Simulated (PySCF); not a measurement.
**Successive ionisation energies of darmstadtium**

Calculated with PySCF 2.14, two-component X2C-1e (Gaussian nucleus, no Breit or QED terms), each ion in its own even-tempered basis; GMP2 freezes the deep shells of the larger ions and drops the highest virtual spinors; eV.

```json
{"ion": "Ds⁸⁸⁺", "configuration": "[Ar] 3d4", "GHF (spin-free)": "13256.4", "GHF (screened spin-orbit)": "13517.6", "GMP2 (screened spin-orbit)": "13518.5", "NIST": "13500 ± 300", "kind": "theoretical"}
{"ion": "Ds⁸⁹⁺", "configuration": "[Ar] 3d3", "GHF (spin-free)": "13482.9", "GHF (screened spin-orbit)": "13742.5", "GMP2 (screened spin-orbit)": "13743.4", "NIST": "13700 ± 300", "kind": "theoretical"}
{"ion": "Ds⁹⁰⁺", "configuration": "[Ar] 3d2", "GHF (spin-free)": "13711.0", "GHF (screened spin-orbit)": "13989.2", "GMP2 (screened spin-orbit)": "13989.3", "NIST": "14000 ± 300", "kind": "theoretical"}
{"ion": "Ds⁹¹⁺", "configuration": "[Ar] 3d1", "GHF (spin-free)": "13926.2", "GHF (screened spin-orbit)": "14217.4", "GMP2 (screened spin-orbit)": "14217.3", "NIST": "14200 ± 300", "kind": "theoretical"}
{"ion": "Ds⁹²⁺", "configuration": "[Ar]", "GHF (spin-free)": "15496.1", "GHF (screened spin-orbit)": "14863.7", "GMP2 (screened spin-orbit)": "14865.0", "NIST": "14800 ± 400", "kind": "theoretical"}
{"ion": "Ds⁹³⁺", "configuration": "[Ne] 3s2 3p5", "GHF (spin-free)": "15692.9", "GHF (screened spin-orbit)": "15059.9", "GMP2 (screened spin-orbit)": "15061.4", "NIST": "15000 ± 400", "kind": "theoretical"}
{"ion": "Ds⁹⁴⁺", "configuration": "[Ne] 3s2 3p4", "GHF (spin-free)": "15890.7", "GHF (screened spin-orbit)": "15274.0", "GMP2 (screened spin-orbit)": "15274.9", "NIST": "15300 ± 400", "kind": "theoretical"}
{"ion": "Ds⁹⁵⁺", "configuration": "[Ne] 3s2 3p3", "GHF (spin-free)": "16154.1", "GHF (screened spin-orbit)": "15472.4", "GMP2 (screened spin-orbit)": "15473.4", "NIST": "15500 ± 400", "kind": "theoretical"}
{"ion": "Ds⁹⁶⁺", "configuration": "[Ne] 3s2 3p2", "GHF (spin-free)": "16354.1", "GHF (screened spin-orbit)": "18404.5", "GMP2 (screened spin-orbit)": "18406.3", "NIST": "18400 ± 400", "kind": "theoretical"}
{"ion": "Ds⁹⁷⁺", "configuration": "[Ne] 3s2 3p1", "GHF (spin-free)": "16555.5", "GHF (screened spin-orbit)": "18659.9", "GMP2 (screened spin-orbit)": "18659.4", "NIST": "18600 ± 400", "kind": "theoretical"}
{"ion": "Ds⁹⁸⁺", "configuration": "[Ne] 3s2", "GHF (spin-free)": "19181.2", "GHF (screened spin-orbit)": "19171.5", "GMP2 (screened spin-orbit)": "19175.9", "NIST": "19100 ± 500", "kind": "theoretical"}
{"ion": "Ds⁹⁹⁺", "configuration": "[Ne] 3s1", "GHF (spin-free)": "19417.6", "GHF (screened spin-orbit)": "19407.7", "GMP2 (screened spin-orbit)": "19408.8", "NIST": "19400 ± 500", "kind": "theoretical"}
```
